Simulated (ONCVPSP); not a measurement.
**Li: ONCV pseudisation with LDA (Perdew-Wang 92), scalar-relativistic reference atom.**

ONCVPSP 4.0.1 input, shortened (lines: element, Z, core and valence counts, functional; n l f; lmax; l rc ep ncon nbas qcut; lloc lpopt rc5 dvloc0; l nproj debl; icmod fcfact rcfact), LDA (Perdew-Wang 92), scalar-relativistic:

```
  Li 3.00    1    1  -001012      upf
    1    0    2.00
    2    0    1.00
    1
    0    2.80    0.00    5    8    2.30
    1    2.35    0.04    3    6    4.00
    4    5    1.90   -1.00
    0    2    3.00
    1    3    2.40
    0    0.00    0.00
```

All-electron outer shells of the reference configuration (LDA (PZ), scalar-relativistic, ld1.x):

```tsv
shell	level (eV)	outermost node (bohr)	outermost maximum (bohr)
1s	-51.10	–	0.36
2s	-2.88	0.84	3.12
```

Calculated quality:

```json
{
 "Cutoffs needed": "2.2 Ha and 6.8 Ha (the cutoffs (Ha) at which the residual kinetic energy of the hardest occupied pseudo-wave falls to 1 and 0.1 mHa per electron) The cutoffs count occupied waves only; projector 2 of the s channel, the hardest unoccupied one, needs 22 Ha at the loose tolerance.",
 "Ghost test": "no bound ghost flagged; GHOST(+) flagged for s at 118.6 eV",
 "Configuration tests": "1 of 2 tests not solved or not reliable"
}
```

Generation and tests took about 1.5 s on one core of a shared server CPU.
